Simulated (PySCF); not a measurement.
At⁸²⁺: ionisation energy

At⁸²⁺ [He] 2s1 (2S) → At⁸³⁺ 1s2 (1S), as a difference of total energies. Computed with PySCF 2.14 in an even-tempered Gaussian basis (18 s from 68 bohr⁻², ratio 2.2; 8 p from 100 bohr⁻², ratio 2.4; 5 d from 310 bohr⁻², ratio 2.4; 5 f from 460 bohr⁻², ratio 2.4; 4 g from 700 bohr⁻², ratio 2.4), with scalar relativity by spin-free X2C-1e. Correlated levels: nothing frozen; virtual orbitals above 40 to 60 times the deepest correlated orbital energy dropped. The calculations carry no spin-orbit coupling.

| method | ionisation energy (eV) |
| --- | --- |
| UHF | 27182.9 |
| LDA | 27166.1 |
| PBE | 27193.5 |
| PBE0 | 27190.9 |
| r2SCAN | 27178.7 |
| B3LYP | 27189.6 |
| M06 | 27178.8 |
| MP2 (all electrons) | 27183.1 |
| SCS-MP2 (all electrons) | 27183.1 |

For this ion Breit and QED terms and the two-electron picture change, all absent here, outweigh the differences among the correlated methods.

For comparison: 27139 ± 0.4 eV (theoretical estimate listed by NIST; NIST Atomic Spectra Database, ionization energies).
